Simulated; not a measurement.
Computed with an electronic-structure code on PBE0-D4/def2-TZVP structures; ΔE is electronic, products minus reactants. CCSD(T)/CBS is the MP2 limit (def2-TZVPP, def2-QZVPP) plus CCSD(T) − MP2 in def2-TZVPP, frozen cores. For Ge outer-core shells are correlated without core-valence functions, which leaves a few kJ/mol of doubt a bond. Scalar relativity is left out up to krypton. One conformer a species, not always the lowest. Close contacts that the SMILES don't draw, and that count in the energies: B···O 1.95 Å in `O=CB[SiH2]F`.

Reaction (redistribution): `F[SiH2][CH2][GeH3]` + `O=CBF` → `O=CB[SiH2]F` + `F[CH2][GeH3]`

`F[SiH2][CH2][GeH3]`:

Cartesian coordinates in Å:
```
F -1.045 2.541 1.085
Si 0.010 1.362 0.823
C -0.736 0.067 -0.266
Ge 0.475 -1.428 -0.660
H 1.202 1.971 0.182
H 0.376 0.797 2.145
H -1.037 0.513 -1.219
H -1.633 -0.344 0.206
H -0.237 -2.437 -1.574
H 0.885 -2.132 0.645
H 1.739 -0.911 -1.367
```

`O=CBF`:

Z-matrix (Å, degrees):
```
C
B 1 1.604
O 1 1.208 2 121.2
H 1 1.115 2 119.2 3 -180.0
F 2 1.315 1 117.7 3 -180.0
H 2 1.194 1 122.6 3 0.0
```

`O=CB[SiH2]F`:

Z-matrix (Å, degrees):
```
Si
F 1 1.610
B 1 2.001 2 110.9
H 1 1.489 2 107.4 3 -119.9
H 1 1.486 2 107.2 3 123.3
C 3 1.522 1 120.9 2 7.4
H 3 1.195 1 122.0 2 -177.2
O 6 1.227 3 90.0 1 86.9
H 6 1.099 3 147.1 1 -93.5
```

`F[CH2][GeH3]`:

Cartesian coordinates in Å:
```
F 0.088 -1.272 -1.495
C 0.472 -0.080 -0.901
Ge -0.414 0.128 0.851
H 0.201 0.741 -1.571
H 1.560 -0.089 -0.786
H -0.015 -1.033 1.772
H 0.046 1.461 1.469
H -1.937 0.145 0.661
```

| species | CCSD(T)/CBS(def2) energy (Eh) |
| --- | --- |
| `F[SiH2][CH2][GeH3]` | -2507.31330 |
| `O=CBF` | -239.02821 |
| `O=CB[SiH2]F` | -529.29892 |
| `F[CH2][GeH3]` | -2216.93494 |

Work out ΔE.

ΔE = (-529.29892) + (-2216.93494) − (-2507.31330) − (-239.02821) = 0.10765 Eh = +67.6 kcal/mol.

Largest T1 diagnostic among the species: 0.019.

In def2-TZVPP, CCSD(T) changes the Hartree–Fock value by −5.8 kcal/mol (the triples alone add −1.4 kcal/mol) and MP2 changes it by −2.9 kcal/mol. From PBE to PBE0 (25 % exact exchange), in def2-TZVPP and without D4, ΔE moves by +5.0 kcal/mol. Leaving LDA and LC-ωPBE aside and taking each functional with its dispersion term where it has one, the values, not all of them listed here, spread over 11.3 kcal/mol, from revPBE-D4 to BHLYP-D4.

Wall-clock times of runs on species here (6 to 11 atoms): revPBE-D4/def2-TZVPP single point (4 runs), 0.95 to 3.2 s each; PBE-D4/def2-TZVPP single point (4 runs), 1.1 to 3.9 s each; PBE0-D4/def2-TZVPP single point (4 runs), 1 to 4.1 s each; MP2/def2-QZVPP single point (4 runs), 7.5 to 34 s each; PBE0-D4/def2-TZVP relaxation (4 runs), 17 to 74 s each; PBE0-D4/def2-TZVP vibrational analysis (4 runs), 32 s to 3.3 min each. They ran on 2 to 4 threads of Arm Neoverse V1 or Intel Xeon Platinum 8488C (where recorded). Some hosts were shared, so the times are rough. The program was a development build.
